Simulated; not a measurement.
Values are calculated unless marked as measured or tabulated.
Exchange energies: the exact (Fock) value of the Kohn-Sham orbitals and density-functional approximations, in hartree. Species: At2+ [Hg] 6p3; P4+ [Ne] 3s1. Level of theory: non-relativistic Kohn-Sham, exchange-only LDA, spin-polarised, spherical densities, point nucleus (a radial shooting solver on a logarithmic mesh with Libxc functionals). Every spin shell is full or empty, so the densities are truly spherical. Functionals are evaluated on that one density, not self-consistently.

| functional | At2+ | P4+ |
|---|---|---|
| exact | -379.600 | -21.2400 |
| LDA | -365.45 | -19.465 |
| PBE | -378.21 | -21.114 |
| revPBE | -378.52 | -21.217 |
| SOGGA | -372.81 | -20.454 |
| EV93 | -377.49 | -21.544 |
| TPSS | -377.82 | -21.293 |
| revTPSS | -376.10 | -21.154 |
| MS2 | -376.97 | -21.268 |
| TASK | -372.82 | -20.653 |

Of two timed runs behind this, the shorter took 0.15 s of wall time and the longer 0.42 s, on one thread (processor not recorded).
